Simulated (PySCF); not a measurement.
# Dipole moment and polarisability of `FC(F)(F)CC1[CH2][GeH2][CH2]1`

Species: C5H9F3Ge.
Numbering: `[F:1][C:2]([F:3])([F:4])[CH2:5][CH:6]1[CH2:7][GeH2:8][CH2:9]1` (hydrogens: H10, H11 on C5; H12 on C6; H13, H14 on C7; H15, H16 on Ge8; H17, H18 on C9)

Geometry (PBE0-D3(BJ)/def2-SVP, Å), atoms numbered from 1 in this order:
```
atom  x, y, z in Å
F1    -2.2615   -0.4588   -1.7888
C2    -2.3814   -0.3838   -0.4575
F3    -3.5736    0.1666   -0.1990
F4    -2.4151   -1.6405    0.0050
C5    -1.2689    0.4086    0.1747
C6     0.1175   -0.1955   -0.0035
C7     0.7037   -0.2110   -1.4392
Ge8    2.4987   -0.0286   -0.6358
C9     1.2373    0.5343    0.7790
H10   -1.3082    1.4256   -0.2474
H11   -1.5116    0.4902    1.2457
H12    0.0781   -1.2382    0.3568
H13    0.4341   -1.0694   -2.0675
H14    0.4473    0.7119   -1.9847
H15    3.4913    0.9984   -1.2112
H16    3.2182   -1.3605   -0.3532
H17    1.3698    0.2367    1.8283
H18    1.1039    1.6281    0.7372
```

Level: B3LYP/def2-SVPD (PySCF), static field, nuclei fixed, core orbitals frozen in the response. The polarisability tensor in these axes (au):

```
x   112.79  -0.28  -4.13
y    -0.28  80.75   1.47
z    -4.13   1.47  83.80
```

Diagonalise the tensor; give its mean and Δα, where Δα² is half the sum of the squared differences of the eigenvalues.

Principal values 80.10, 83.86 and 113.38 au; mean 92.45 au = 13.70 Å³ = 15.24 × 10⁻⁴⁰ C²·m²/J; Δα = 31.56 au (34 % of the mean).

What is the dipole moment, and where does it point?

(1.81, 1.12, 0.84) D, 2.29 D in size, pointing from the negative to the positive side. Measured along this direction, the outermost atoms are F3 and F4 at the negative end and H15 at the positive end.

Find the Langevin capture rate constant for H3+ (3.023 u) meeting this molecule (199.987 u), k = 2.342 × 10⁻⁹ cm³/s × √(α in Å³ / reduced mass in u).

The reduced mass is 2.98 u, so k = 5.02 × 10⁻⁹ cm³/s. The formula leaves out the permanent dipole, which adds to the capture rate.

What would n − 1 = 2πNα be for an ideal gas of these molecules at 500 K and 1 atm, electronic part alone?

N = p/kT = 1.4678 × 10¹⁹ cm⁻³, so n − 1 = 2π × N × 13.70 × 10⁻²⁴ cm³ = 1263 × 10⁻⁶ at long wavelengths.

In a dilute gas of rigid molecules at 350 K, how does the orientational term μ²/3kT compare with the electronic polarisability?

In Gaussian units μ²/3kT = 36.12 Å³ against 13.70 Å³, a ratio of 2.64; the Debye molar polarisation (4π/3)N_A(α + μ²/3kT) is 125.7 cm³/mol, leaving out the vibrational part.

Sum over states: ᾱ = Σ f/ω², ω in Eh. What share falls to these 10 lowest TDDFT singlets (eV, f)? 6.92, 0.0173; 7.06, 0.0561; 7.11, 0.0175; 7.30, 0.0335; 7.42, 0.0691; 7.67, 0.2424; 7.82, 0.0004; 7.96, 0.0007; 8.07, 0.0071; 8.09, 0.0143.

They add up to 6.06 au, 6.6 % of the 92.45 au; the largest single term is 3.05 au, from the state at 7.67 eV. Terms in order: 0.27, 0.83, 0.26, 0.47, 0.93, 3.05, 0.01, 0.01, 0.08, 0.16 au. Higher excitations give the rest. The strengths listed sum to 0.458.

Isolated species at its PBE0-D3(BJ)/def2-SVP geometry (one conformer only). The calculation is non-relativistic, for germanium too.

The TDDFT B3LYP/def2-SVPD run behind this (18 atoms in its input) took 14 min (wall time) on one thread of Arm Neoverse N1, with a peak memory of 1.2 GiB. The host was shared with other jobs.
